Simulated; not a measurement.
Results of a calculation; reference values are marked as such.
All-electron atom: neutral astatine in [Xe] 4f14 5d10 6s1.5 6p5 7p0.5 (fractional occupations, a model configuration).

Level of theory: scalar-relativistic Kohn-Sham, OLYP, spin-polarised, spherical densities, point nucleus; open shells are filled with parallel spins first (spin-orbit coupling, left out, can overturn this in heavy ions) (a radial shooting solver on a logarithmic mesh with Libxc functionals).

Energy parts (Ry):
total: -45750.6519
kinetic: 52302.6935
electron-nucleus: -114646.6598
Hartree: 17431.3605
exchange-correlation: -838.0462

Orbitals (lengths in bohr, moments of r in powers of bohr; r(90%) holds 90 % of the orbital's charge):
orbital  occ.  eigenvalue (Ry)   <1/r>      <r^2>  r(90%)      <r>
1s up       1        -7051.421   107.4  0.0003248  0.0281  0.01528
1s down     1        -7051.418   107.4  0.0003248  0.0281  0.01528
2s up       1        -1279.194   25.25   0.004905   0.100  0.06428
2s down     1        -1279.192   25.25   0.004905   0.100  0.06428
2p up       3        -1087.738   21.86   0.004236  0.0961  0.05883
2p down     3        -1087.736   21.86   0.004236  0.0961  0.05883
3s up       1        -312.4425   9.347    0.03148   0.243   0.1658
3s down     1        -312.4406   9.347    0.03148   0.243   0.1658
3p up       3        -258.1434   8.374    0.03293   0.252   0.1685
3p down     3        -258.1413   8.374    0.03293   0.252   0.1685
3d up       5        -205.4539   7.837    0.02729   0.237   0.1528
3d down     5        -205.4520   7.837    0.02729   0.237   0.1528
4s up       1        -73.83135   4.045     0.1487   0.520   0.3631
4s down     1        -73.82850   4.045     0.1487   0.520   0.3631
4p up       3        -56.04876   3.614     0.1712   0.562   0.3883
4p down     3        -56.04554   3.614     0.1712   0.562   0.3883
4d up       5        -36.29978   3.258     0.1900   0.603   0.4061
4d down     5        -36.29603   3.258     0.1900   0.603   0.4060
4f up       7        -14.67351   2.887     0.2064   0.656   0.4170
4f down     7        -14.66940   2.887     0.2064   0.656   0.4170
5s up       1        -14.02406   1.745     0.6942    1.12   0.7877
5s down     1        -14.01783   1.744     0.6941    1.12   0.7877
5p up       3         -8.89139   1.501     0.8989    1.28   0.8939
5p down     3         -8.88543   1.501     0.8973    1.28   0.8933
5d up       5         -3.20719   1.173      1.438    1.66    1.119
5d down     5         -3.18842   1.179      1.422    1.65    1.114
6s up       1         -1.68634  0.6701      4.158    2.77    1.924
6s down   0.5         -1.60086  0.6724      4.171    2.78    1.925
6p up       3         -0.70795  0.5095      7.065    3.67    2.492
6p down     2         -0.62900  0.4989      7.509    3.81    2.558
7p up     0.5         -0.05586  0.1148      122.1    15.3    10.38

The highest occupied level is 7p up at -0.760 eV. The density falls to 0.001 e/bohr^3 at r = 4.52 bohr. Spin moment in Bohr magnetons: 2. Summed over all electrons, <r^2> = 131.3 bohr^2, which gives a Langevin (diamagnetic) susceptibility term of -104 x 10^-6 cm^3/mol.

Empty levels of this run are not shown, since the potential may be unsettled where no density lies.

Timing: the run behind this took 1.1 s of wall time on one thread (processor not recorded).
